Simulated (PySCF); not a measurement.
# Electron correlation in Hs⁹²⁺ (hassium, charge +92)

[Ne] 3s2 3p4, high-spin 3P determinant. Computed with PySCF 2.14 in an uncontracted even-tempered set (16 s from 37 bohr⁻², ratio 2.5; 13 p from 48 bohr⁻², ratio 2.5; 4 d from 190 bohr⁻², ratio 2.7; 4 f from 280 bohr⁻², ratio 2.7), with scalar relativity by spin-free X2C-1e. Frozen: 1s2; 14 electrons correlated; the 18 highest virtual orbitals of each spin left out.

```csv
level,correlation energy (mhartree)
CCSD,-701.33
(T),-0.21
CCSD(T),-701.54
```

Diagnostics: T1 = 8.4e-05, D1 = 0.0004, largest double amplitude 0.008.

Spin-orbit coupling is strong in this species (close to jj coupling), so the high-spin LS determinant is a model state, not a physical level.

Cost of the coupled-cluster step: of the order of 27 core-seconds, for 14 correlated electrons.

Iterations:

```
CC2 = 0
CCSD nocc = (np.int64(8), np.int64(6)), nmo = (84, 84)
frozen orbitals [[0, 85, 86, 87, 88, 89, 90, 91, 92, 93, 94, 95, 96, 97, 98, 99, 100, 101, 102], [0, 85, 86, 87, 88, 89, 90, 91, 92, 93, 94, 95, 96, 97, 98, 99, 100, 101, 102]]
max_cycle = 100
direct = 0
conv_tol = 1e-08
conv_tol_normt = 1e-06
diis_space = 8
diis_start_cycle = 0
Init t2, MP2 energy = -0.696132181670001
Init E_corr(UCCSD) = -0.696132181670001
cycle = 1  E_corr(UCCSD) = -0.700886590465887  dE = -0.0047544088  norm(t1,t2) = 0.00140788
cycle = 2  E_corr(UCCSD) = -0.701297650134263  dE = -0.000411059668  norm(t1,t2) = 0.000110853
cycle = 3  E_corr(UCCSD) = -0.701328344720059  dE = -3.06945858e-05  norm(t1,t2) = 9.42461e-06
cycle = 4  E_corr(UCCSD) = -0.701328239446682  dE = 1.05273377e-07  norm(t1,t2) = 1.69641e-07
cycle = 5  E_corr(UCCSD) = -0.701328238594851  dE = 8.51831605e-10  norm(t1,t2) = 1.96297e-09
UCCSD converged
E(UCCSD) = -30299.68814790974  E_corr = -0.7013282385948507
UCCSD(T) correction = -0.000213651275294653
```

At this charge the one-electron X2C treatment keeps the bare 1/r₁₂, with no two-electron picture change or Breit term. The effect here is smaller than on the frozen 1s shell; and a scalar Hamiltonian misses the large spin-orbit splitting of the p shells, which matters for ns² → np² pairs.

Spin-orbit coupling is strong in this species, so the high-spin LS determinant is a model state.
